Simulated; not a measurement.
Results of a calculation; reference values are marked as such.
All-electron atom: Lr IV in [Rn] 5f14 (the NIST ground configuration). Code: a radial shooting solver on a logarithmic mesh with Libxc functionals. Model: scalar-relativistic Kohn-Sham, r2SCAN, spin-polarised, spherical densities, finite nucleus; meta-GGA in the generalised Kohn-Sham scheme; Fermi nuclear charge, rms radius 5.95 fm (estimated from 0.836 A^(1/3) + 0.57 fm).

Normalised radial functions P(r) = r R(r), r in bohr:

| r | 7s |
|---|---|
| 0.001242 | 0.0444 |
| 0.001696 | 0.0512 |
| 0.002318 | 0.0572 |
| 0.003166 | 0.0614 |
| 0.004291 | 0.0619 |
| 0.005862 | 0.0559 |
| 0.008009 | 0.0405 |
| 0.01094 | 0.0134 |
| 0.01495 | -0.0244 |
| 0.02042 | -0.0649 |
| 0.0279 | -0.0896 |
| 0.03811 | -0.0730 |
| 0.05207 | -0.0014 |
| 0.07113 | 0.0934 |
| 0.09718 | 0.1211 |
| 0.1328 | 0.0095 |
| 0.1799 | -0.1475 |
| 0.2458 | -0.1270 |
| 0.3358 | 0.1191 |
| 0.4588 | 0.2357 |
| 0.6268 | -0.0359 |
| 0.8562 | -0.3533 |
| 1.17 | -0.2428 |
| 1.598 | 0.2413 |
| 2.183 | 0.6480 |
| 2.983 | 0.6653 |
| 4.075 | 0.3784 |
| 5.567 | 0.1148 |
| 7.605 | 0.0161 |

7s (empty): eigenvalue -24.287 eV, 6 radial nodes at r = 0.0123, 0.0523, 0.135, 0.293, 0.609, 1.39 bohr, <r> = 2.83 bohr, 90 % of the charge inside 4.02 bohr.

Run time: the run behind this needed 0.38 s of wall time on one thread (processor not recorded).
